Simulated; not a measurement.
Results of a calculation; reference values are marked as such.
Problem. The mean radii <r> (bohr) of the occupied orbitals of an atom or ion are listed with their occupations. Level of theory: non-relativistic Kohn-Sham, LB94 model potential, spin-polarised, spherical densities, point nucleus (a radial shooting solver on a logarithmic mesh with Libxc functionals).

orbital  occ.      <r>
1s          2  0.01557
2s          2  0.06500
2p          6  0.05476
3s          2   0.1608
3p          6   0.1522
3d         10   0.1315
4s          2   0.3372
4p          6   0.3349
4d         10   0.3272
4f         14   0.3060
5s          2   0.6156

Name the element and its charge. Open shells, if any, are filled with parallel spins first.

Solution. Z = 97, berkelium, charge +35: Bk35+ in [Kr] 4d10 4f14 5s2. The 1s radius gives Z: for a bare nucleus <r> = 1.5/Z, 0.01546 bohr for Z = 97, and screening makes it slightly larger (0.01557 here). The occupations add up to 62, and the charge is Z minus that.

Cost: the calculation behind this took 0.25 s of wall time on one thread (processor not recorded).
